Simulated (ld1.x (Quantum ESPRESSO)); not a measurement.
Pseudopotential generation for Ho (Z = 67): PAW, BLYP, scalar-relativistic.

Input for ld1.x (Quantum ESPRESSO) 7.5:

```
&input
   title='Ho', zed=67., rel=1, dft='BLYP', iswitch=3,
   config='[Xe] 4f10 5d1 6s2 6p0',
   nld=4, rlderiv=2.95, eminld=-6.0, emaxld=5.0, deld=0.02
 /
 &inputp
   pseudotype=3, lpaw=.true., tm=.true., lloc=-1, rcloc=1.55,
   nlcc=.true., new_core_ps=.true., rcore=0.70,
   which_augfun='BESSEL', rmatch_augfun=1.60,
   file_pseudopw='Ho.UPF', file_wfcaegen='ae.wfc', file_wfcncgen='nc.wfc', file_beta='beta', file_chi='chi', file_wfcusgen='us.wfc'
 /
8
5S  1  0   2.00   0.00  1.60  2.10  0.0
6S  2  0   2.00   0.00  1.60  2.10  0.0
5P  2  1   6.00   0.00  2.25  2.50  0.0
6P  3  1   0.00   0.00  2.25  2.50  0.0
5D  3  2   1.00   0.00  2.45  2.70  0.0
5D  3  2   0.00   2.95  2.45  2.70  0.0
4F  4  3  10.00   0.00  1.40  1.50  0.0
4F  4  3   0.00  -0.10  1.40  1.50  0.0
 &test
   configts(1)='4f10 5s2 5p6 5d1 6s2 6p0'
 /
```

Command:

```bash
ld1.x < Ho.in > Ho.out
```

Resulting log (shortened: banner, matrices, multipoles, cross overlaps and the repeated all-electron block are left out):

```
Program LD1 v.7.5
     --------------------------- All-electron run ----------------------------

     Ho
     scalar relativistic calculation

     atomic number is 67.00
     dft =BLYP   lsd =0 sic =0 latt =0  beta=0.20 tr2=1.0E-14
     Exchange-correlation= BLYP
                           (   1   3   1   3   0   0   0)
     mesh =1265 r(mesh) =  99.01857 a.u. xmin = -7.00 dx = 0.01250
     1 Ry =  13.60569312 eV, c = 137.03599908

     n l     nl                  e(Ry)          e(Ha)          e(eV)
     1 0     1S 1( 2.00)     -4080.1819     -2040.0910    -55513.7033
     2 0     2S 1( 2.00)      -682.9022      -341.4511     -9291.3580
     2 1     2P 1( 6.00)      -605.0243      -302.5121     -8231.7747
     3 0     3S 1( 2.00)      -152.9527       -76.4763     -2081.0270
     3 1     3P 1( 6.00)      -129.1616       -64.5808     -1757.3331
     4 0     4S 1( 2.00)       -30.6231       -15.3115      -416.6482
     4 1     4P 1( 6.00)       -22.7851       -11.3925      -310.0066
     3 2     3D 1(10.00)       -98.9817       -49.4909     -1346.7151
     5 0     5S 1( 2.00)        -3.9820        -1.9910       -54.1775
     5 1     5P 1( 6.00)        -2.1239        -1.0619       -28.8969
     4 2     4D 1(10.00)       -12.2014        -6.1007      -166.0090
     4 3     4F 1(10.00)        -0.6691        -0.3346        -9.1042
     5 2     5D 1( 1.00)        -0.1513        -0.0757        -2.0588
     6 0     6S 1( 2.00)        -0.3089        -0.1544        -4.2024
     6 1     6P 1( 0.00)        -0.0881        -0.0440        -1.1986

     final scf error:  5.8E-15 reached in  24 iterations

     Etot =  -25234.083761 Ry,  -12617.041881 Ha, -343327.199894 eV

     Ekin =   27294.949245 Ry,   13647.474623 Ha,  371366.703236 eV
     Encl =  -61811.254954 Ry,  -30905.627477 Ha, -840984.966456 eV
     Eh   =    9823.657743 Ry,    4911.828871 Ha,  133657.672595 eV
     Exc  =    -541.435795 Ry,    -270.717897 Ha,   -7366.609270 eV

     normalization and overlap integrals

     s(1S/1S) =  1.000000  <r> =   0.0207  <r2> =    0.0006  r(max) =   0.0132
     s(2S/2S) =  1.000000  <r> =   0.0881  <r2> =    0.0092  r(max) =   0.0749
     s(2P/2P) =  1.000000  <r> =   0.0781  <r2> =    0.0074  r(max) =   0.0605
     s(3S/3S) =  1.000000  <r> =   0.2299  <r2> =    0.0604  r(max) =   0.2113
     s(3P/3P) =  1.000000  <r> =   0.2289  <r2> =    0.0607  r(max) =   0.2086
     s(4S/4S) =  1.000000  <r> =   0.5183  <r2> =    0.3032  r(max) =   0.4821
     s(4P/4P) =  1.000000  <r> =   0.5493  <r2> =    0.3433  r(max) =   0.5068
     s(3D/3D) =  1.000000  <r> =   0.2079  <r2> =    0.0507  r(max) =   0.1687
     s(5S/5S) =  1.000000  <r> =   1.2583  <r2> =    1.7828  r(max) =   1.1278
     s(5P/5P) =  1.000000  <r> =   1.4860  <r2> =    2.5151  r(max) =   1.2780
     s(4D/4D) =  1.000000  <r> =   0.5945  <r2> =    0.4101  r(max) =   0.5196
     s(4F/4F) =  1.000000  <r> =   0.7970  <r2> =    0.8423  r(max) =   0.5196
     s(5D/5D) =  1.000000  <r> =   2.8672  <r2> =   10.3881  r(max) =   1.9066
     s(6S/6S) =  1.000000  <r> =   3.8293  <r2> =   16.7500  r(max) =   3.2230
     s(6P/6P) =  1.000000  <r> =   5.6880  <r2> =   37.8238  r(max) =   4.5168

     ------------------------ End of All-electron run ------------------------

     --------------------- Generating PAW atomic setup --------------------

      Generating local potential from pseudized AE potential:
      Matching radius rcloc =   1.5500

      Local pseudo, rcloc= 1.561 Estimated cut-off energy=    10.26 Ry

      Computing core charge for nlcc:

       r > 0.70 : true rho core
      Core charge pseudized with two Bessel functions
      Integrated core pseudo-charge :  27.33
      Wfc-us  5S rcutus= 2.107  Estimated cut-off energy=    12.55 Ry
      Wfc-us  6S rcutus= 2.107  Estimated cut-off energy=    25.42 Ry
      Wfc-us  5P rcutus= 2.510  Estimated cut-off energy=    13.69 Ry
      Wfc-us  6P rcutus= 2.510  Estimated cut-off energy=    25.57 Ry
      Wfc-us  5D rcutus= 2.706  Estimated cut-off energy=    15.54 Ry
      Wfc-us  5D rcutus= 2.706  Estimated cut-off energy=    14.30 Ry
      Wfc-us  4F rcutus= 1.485  Estimated cut-off energy=    72.79 Ry
      Wfc-us  4F rcutus= 1.485  Estimated cut-off energy=    94.47 Ry

     Required augmentation: BESSEL   radius:    1.600000
     Suggested rho cutoff for augmentation:  60.35 Ry

     Estimated PAW energy = -830.640596 Ryd

     ------------------- End of pseudopotential generation -------------------

     Computing logarithmic derivative in   2.93462
     Computing logarithmic derivative in   2.93462
     Computing the partial wave expansion
     R is outside the sphere for l=    0 j= 0.00
     R is outside the sphere for l=    0 j= 0.00
     R is outside the sphere for l=    1 j= 0.00
     R is outside the sphere for l=    1 j= 0.00
     R is outside the sphere for l=    2 j= 0.00
     R is outside the sphere for l=    2 j= 0.00
     R is outside the sphere for l=    3 j= 0.00
     R is outside the sphere for l=    3 j= 0.00

     ---------------------- Testing the pseudopotential ----------------------

     Ho
     scalar relativistic calculation

     atomic number is 67.00   valence charge is 21.00
     dft = SLA  LYP  B88  BLYP   lsd =0 sic =0 latt =0  beta=0.20 tr2=1.0E-14
     mesh =1265 r(mesh) =  99.01857 xmin = -7.00 dx = 0.01250

     n l     nl             e AE (Ry)        e PS (Ry)    De AE-PS (Ry)
     4 3     4F   1(10.00)       -0.66915       -0.66910       -0.00005
     1 0     5S   1( 2.00)       -3.98197       -3.98194       -0.00003
     2 1     5P   1( 6.00)       -2.12389       -2.12385       -0.00003
     3 2     5D   1( 1.00)       -0.15132       -0.15131       -0.00001
     2 0     6S   1( 2.00)       -0.30887       -0.30887       -0.00000
     3 1     6P   1( 0.00)       -0.08809       -0.08809       -0.00000

     eps = 6.2E-16  iter =  8

     Etot =  -25234.083761 Ry,  -12617.041881 Ha, -343327.199894 eV
     Etotps =  -830.640517 Ry,    -415.320258 Ha,  -11301.439968 eV

     Ekin =     631.042976 Ry,     315.521488 Ha,    8585.777084 eV
     Encl =   -1238.921109 Ry,    -619.460554 Ha,  -16856.380407 eV
     Ehrt =     318.673411 Ry,     159.336706 Ha,    4335.772639 eV
     Ecxc =    -541.435796 Ry,    -270.717898 Ha,   -7366.609284 eV
     (Ecc =    -110.566048 Ry,     -55.283024 Ha,   -1504.327725 eV)

     ---------------------- End of pseudopotential test ----------------------
```

The ghost test of this file was not conclusive. Its overlap operator is not positive definite in a basis up to 400 Ry (lowest eigenvalue p -0.29), so the file is unfit for use: the generalised eigenproblem breaks down once the basis is large enough, and its test numbers describe a broken file.

Generation and configuration tests took about 1.5 s on one core of a shared server CPU.

Transferability test of the new file with ld1.x, input:

```
&input
   title='Ho', zed=67., rel=1, dft='BLYP', iswitch=2,
   config='[Xe] 4f10 5d1 6s2 6p0'
 /
 &test
   file_pseudo='Ho.UPF', nconf=8,
   configts(1)='4f10 5s2 5p6 5d1 6s2 6p0',
   configts(2)='4f11 5s2 5p6 5d0 6s2 6p0',
   configts(3)='4f11 5s2 5p6 5d0 6s1 6p0',
   configts(4)='4f11 5s2 5p6 5d0 6s0 6p0',
   configts(5)='4f9 5s2 5p6 5d0 6s0 6p0',
   configts(6)='4f11 5s2 5p6 5d1 6s0 6p0',
   configts(7)='4f10 5s2 5p6 5d0 6s0 6p0',
   configts(8)='4f11 5s2 5p6 5d0 6s0 6p2'
 /
```

```bash
ld1.x < Ho.test.in > Ho.test.out
```

Pseudopotential blocks of its output, shortened (energy terms left out):

```
     ---------------------- Testing the pseudopotential ----------------------

     n l     nl             e AE (Ry)        e PS (Ry)    De AE-PS (Ry)
     4 3     4F   1(10.00)       -0.66915       -0.66910       -0.00005
     1 0     5S   1( 2.00)       -3.98197       -3.98194       -0.00003
     2 1     5P   1( 6.00)       -2.12389       -2.12385       -0.00003
     3 2     5D   1( 1.00)       -0.15132       -0.15131       -0.00001
     2 0     6S   1( 2.00)       -0.30887       -0.30887       -0.00000
     3 1     6P   1( 0.00)       -0.08809       -0.08809       -0.00000

     eps = 8.8E-15  iter =  9

     Etot =  -25234.083761 Ry,  -12617.041881 Ha, -343327.199892 eV
     Etotps =  -830.640519 Ry,    -415.320260 Ha,  -11301.439998 eV

     ---------------------- End of pseudopotential test ----------------------
```

The test run then stopped with an error in new_paw_hamiltonian: “negative rho”.
